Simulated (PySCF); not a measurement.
One of the candidates below gave these computed data.

All candidates are C9H14.

| technique | computed result |
| --- | --- |
| 13C NMR | chemical shifts (computed TMS as zero) by class: 150.0 (1 C), 124.3 (1 C), 97.5 (1 C), 87.4 (1 C), 38.8 (1 C), 30.7 (3 C), 5.6 (1 C) ppm [GIAO PBE0/pcSseg-1] |
| 1H NMR | chemical shifts (computed TMS as zero) by class: 5.65 (1 H), 5.44 (1 H), 2.22 (3 H), 1.16 (9 H) ppm [GIAO PBE0/pcSseg-1] |
| Rotational structure | rotational constants A, B, C: 2.687, 0.975, 0.852 GHz [GFN2-xTB] |
| Dipole | 0.74 D [PBE0/pcSseg-1] |

Electronic properties: PySCF, gas phase, density fitting. Levels stand in brackets. Geometry: GFN2-xTB; no solvent, vibrations or thermal averaging. GFN2-xTB frequencies show an imaginary mode (42i cm⁻¹), so this geometry is no minimum at that level. NMR classes are plain means over equivalent atoms (diastereotopic ones count apart unless rotation or inversion swaps them), as if these changed places fast.

Question: Which candidate is it?
A. `CC1=C(C)C(C)=C(C)C1`
B. `C=C(C#CC)C(C)(C)C`
C. `CC#CCC1CCCC1`
D. `C=CC(C=C)=C(C)CC`

Answer: B. It is `C=C(C#CC)C(C)(C)C`. Numbering: `[CH2:1]=[C:2]([C:3]#[C:4][CH3:5])[C:6]([CH3:7])([CH3:8])[CH3:9]`. Its formula, C9H14, gives 3 degrees of unsaturation: 0 rings and 3 π bonds in the structure found. 9 carbons fall into 7 classes; from least to most shielded: fully substituted alkene carbon [C2] (150.0 ppm), terminal =CH2 carbon [C1] (124.3 ppm), alkyne carbon [C4] (97.5 ppm), alkyne carbon [C3] (87.4 ppm), allylic carbon [C6] (38.8 ppm), methyl carbon [C7/C8/C9] (30.7 ppm, 3 C, up to 3.3 ppm apart in this geometry), propargylic carbon [C5] (5.6 ppm). Hydrogen classes from least to most shielded: 1 H on a terminal =CH2 carbon, C1 (5.65 ppm), 1 H on a terminal =CH2 carbon, C1 (5.44 ppm), 3 H on a propargylic carbon, C5 (2.22 ppm), 9 H on 3 methyl carbons, C7/C8/C9 (1.16 ppm, a mean of values up to 1.1 ppm apart in this geometry). By its constants the optimised geometry is an asymmetric top.

The others, at the same levels:
- `CC#CCC1CCCC1` fails: its computed 13C shifts are 86.9 (1 C), 81.6 (1 C), 42.7 (1 C), 35.7 (2 C), 30.8 (2 C), 29.2 (1 C), 4.8 (1 C) ppm, 1H shifts are 2.13 (2 H), 2.10 (1 H), 1.95 (3 H), 1.92 (2 H), 1.60 (2 H), 1.59 (2 H), 1.23 (2 H) ppm and rotational constant A is 4.249 GHz (against 2.687 GHz).
- `C=CC(C=C)=C(C)CC` fails: it has 9 carbon classes against 7; its computed 13C shifts are 145.0 (1 C), 144.7 (1 C), 142.3 (1 C), 139.2 (1 C), 127.7 (1 C), 125.1 (1 C), 32.8 (1 C), 22.6 (1 C), 14.8 (1 C) ppm, 1H shifts are 6.96 (1 H), 6.66 (1 H), 5.81 (1 H), 5.74 (1 H), 5.72 (1 H), 5.55 (1 H), 2.21 (2 H), 1.87 (3 H), 1.06 (3 H) ppm and rotational constant A is 2.259 GHz (against 2.687 GHz).
- `CC1=C(C)C(C)=C(C)C1` fails: it has 5 carbon classes against 7; its computed 13C shifts are 143.2 (2 C), 140.4 (2 C), 52.5 (1 C), 15.9 (2 C), 13.5 (2 C) ppm, 1H shifts are 2.59 (2 H), 2.06 (6 H), 1.94 (6 H) ppm and rotational constant A is 2.203 GHz (against 2.687 GHz).

Each candidate is one conformer, not necessarily the lowest. The conformers computed, where there is a choice (atom-mapped SMILES and torsion angles):
- `[CH2:1]=[C:2]([C:3]#[C:4][CH3:5])[C:6]([CH3:7])([CH3:8])[CH3:9]`: C1–C2–C6–C7 0°
- `[CH2:1]=[CH:2][C:3]([CH:4]=[CH2:5])=[C:6]([CH3:7])[CH2:8][CH3:9]`: C1–C2–C3–C4 24°, C2–C3–C4–C5 42°, C3–C6–C8–C9 -95°

The conformers of `CC#CCC1CCCC1` aren't listed.

Timing: 4 timed runs behind this (PBE0/pcSseg-1 NMR shielding; inputs of 23 atoms) took 42 to 82 s of wall time each, on one thread of Arm Neoverse V1 (where recorded). Some hosts were shared with other jobs, which can slow a run.
